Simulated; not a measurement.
Rf13+, 91 electrons, occupied as [Rn] 5f5.

Calculated with a radial shooting solver on a logarithmic mesh with Libxc functionals: scalar-relativistic Kohn-Sham, SCAN, spin-polarised, spherical densities, finite nucleus; open shells are filled with parallel spins first (spin-orbit coupling, left out, can overturn this in heavy ions); meta-GGA in the generalised Kohn-Sham scheme; Fermi nuclear charge, rms radius 5.95 fm (estimated from 0.836 A^(1/3) + 0.57 fm).

Energy parts (eV):
| part | energy |
|---|---|
| total | -1045277.05 |
| kinetic | 1307971.24 |
| electron-nucleus | -2693734.46 |
| Hartree | 356331.76 |
| exchange-correlation | -15845.59 |

Orbitals (lengths in bohr, moments of r in powers of bohr; <r^-3> diverges for s and p1/2):
orbital  occ.  eigenvalue (eV)      <r>  <r^-3>
1s down     1        -158072.5  0.01124       -
1s up       1        -158072.4  0.01124       -
2s up       1        -31326.34  0.04710       -
2s down     1        -31326.24  0.04710       -
2p up       3        -24736.34  0.04576   81710
2p down     3        -24736.23  0.04576   81710
3s up       1        -8434.515   0.1221       -
3s down     1        -8433.458   0.1221       -
3p up       3        -6648.890   0.1294   20850
3p down     3        -6647.625   0.1294   20850
3d up       5        -5384.550   0.1188    2025
3d down     5        -5383.369   0.1188    2026
4s up       1        -2507.374   0.2612       -
4s down     1        -2506.518   0.2612       -
4p up       3        -1925.308   0.2870    5860
4p down     3        -1924.527   0.2869    5859
4d up       5        -1441.024   0.2964   532.3
4d down     5        -1440.031   0.2963   532.4
4f up       7        -966.7685   0.2843   123.9
4f down     7        -965.2078   0.2842   123.9
5s up       1        -797.9557   0.5217       -
5s down     1        -793.3639   0.5210       -
5p up       3        -606.2991   0.5889    1612
5p down     3        -601.0118   0.5890    1618
5d up       5        -431.4386   0.6600   131.8
5d down     5        -426.0350   0.6616   131.5
6s up       1        -303.8442    1.016       -
6s down     1        -302.5400    1.021       -
5f up       5        -264.8076   0.7748   23.35
6p up       3        -243.2833    1.170   425.8
6p down     3        -241.6476    1.172   429.6

The highest occupied level is 6p down at -241.65 eV. The spin density at the nucleus is -101.4 e/bohr^3 (1s 0.1, 2s -14.4, 3s -60.7, 4s 56.8, 5s -163.4, 6s 80.2). Spin moment in Bohr magnetons: 5. The density falls to 0.001 e/bohr^3 at r = 2.39 bohr.

Empty levels of this run are not shown, since the potential may be unsettled where no density lies.

Cost: the calculation behind this took 0.35 s on one thread (processor not recorded).
